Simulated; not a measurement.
Z-matrix (Å, degrees):
```
C
C 1 1.514
H 1 1.092 2 111.1
H 1 1.092 2 111.2 3 120.6
H 1 1.094 2 109.7 3 -119.7
Si 2 1.890 1 114.3 3 -178.0
Cl 2 1.802 1 110.2 3 -57.9
H 2 1.092 1 110.4 3 57.7
H 6 1.490 2 108.9 1 -59.7
H 6 1.484 2 108.8 1 59.4
H 6 1.483 2 110.0 1 -179.6
```

The species carries charge 0 and has multiplicity 1.

Problem. List the CAM-B3LYP/def2-TZVPP orbital energies in eV. (Best estimate.)

Solution. The program gave: Occupied: -2764.24, -1800.97, -280.32, -279.05, -258.98, -198.09, -197.86, -197.86, -145.58, -100.90, -100.90, -100.89, -25.67, -22.54, -19.08, -16.66, -14.64, -13.85, -13.11, -12.16, -11.40, -11.22, -11.08, -9.92, -9.36. Lowest empty: 1.18, 1.96, 2.17, 2.36, 2.82, 2.96, 3.32, 3.89.
